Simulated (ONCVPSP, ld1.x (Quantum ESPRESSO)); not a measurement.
## Pseudopotentials across the periodic table

Generated with ld1.x 7.5 (TM, RRKJ, ultrasoft, PAW), atompaw 4.2 or ONCVPSP 4.0.1. The cutoff is in Ry: for ld1.x and atompaw files where the sum of valence levels is converged to 10 mRy in a Bessel basis, for ONCV files where the hardest occupied wave has 1 mHa per electron of residual kinetic energy. The error is the largest all-electron minus pseudo excitation energy over each file’s own test configurations (ionisations up to +4, promotions, holes and added fractions of an electron), all of which were solved. The labels leave out finer settings (local radius, basis sizes, second energies), which also bear on the numbers. Spin-polarised tests are not counted. The rows are a selection from randomly drawn settings: files with unsolved tests, undetermined cutoffs or missed reference levels are left out.

A true bound ghost makes a file unfit for plane-wave use even where its test errors are small: the radial tests pick states by their node count and pass the ghost by.

| element | potential | cutoff (Ry) | largest error (meV) | bound ghosts |
| --- | --- | --- | --- | --- |
| Ne | ONCV, PBEsol, scalar-relativistic, rc 0.75/0.95 (sp), local smoothed, core correction yes, reference 2s2 2p4, qcut 8.2/17.6, projectors 2/3 | 510 | +46 | none |
| Cl | ONCV, PBE, scalar-relativistic, rc 1.30/1.55 (sp), local smoothed, core correction yes, reference 3s1.5 3p5.5, qcut 4.1/4.6, projectors 2/2 | 93 | +150 | none |
| V | ONCV, LDA (Perdew-Zunger), scalar-relativistic, rc 2.85/1.05/1.60 (spd), local smoothed, core correction yes, reference 3p6 3d3 4s2, qcut 2.4/8.9/9, projectors 2/2/3 | 66 | +100 | s |
| Se | RRKJ, LDA (PZ), non-relativistic, rc 1.30/1.55/1.50 (spd), local smoothed, core correction no, reference 4s2 4p2 | 40 | +42 | none |
| I | ONCV, PBEsol, scalar-relativistic, rc 1.60/2.00/1.05 (spd), local smoothed, core correction no, reference 4d10 5s2 5p4, qcut 3.3/3.3/17.8, projectors 1/1/2 | 126 | -346 | s, p |
| Po | ONCV, PBE, scalar-relativistic, rc 1.30/1.50/1.75 (spd), local smoothed, core correction yes, reference 5s2 5p6 5d10 6s2 6p4, qcut 11.7/9.1/10.5, projectors 3/2/2 | 90 | -27 | none |
| Pu | ONCV, PBE, non-relativistic, rc 4.00/3.75/3.70/1.30 (spdf), local smoothed, core correction no, reference 5f6 7s2, qcut 1.3/2.5/3/12.4, projectors 2/2/2/2 | 120 | -653 | s, p, d |
| Pu | ONCV, PBE, scalar-relativistic, rc 1.95/2.70/2.10/1.80 (spdf), local smoothed, core correction no, reference 5f6 6s2 6p6 7s1, qcut 5.5/4.6/3.9/9.5, projectors 2/1/2/2 | 75 | +67 | s, p |

(1) Fill in the row for Pb: ONCV, LDA (Perdew-Zunger), scalar-relativistic, rc 1.30/1.85/1.65 (spd), local smoothed, core correction yes, reference 5s2 5p6 5d10 6s2 6p2, qcut 7.7/9.4/11.3, projectors 2/2/2.

## Answers

(1) cutoff 55 Ry, largest error -25 meV, bound ghosts: d.

Time and hardware: 9 timed runs behind this took 2.8 to 19 s of wall time each (median 4.3 s), on one thread (processor not recorded).
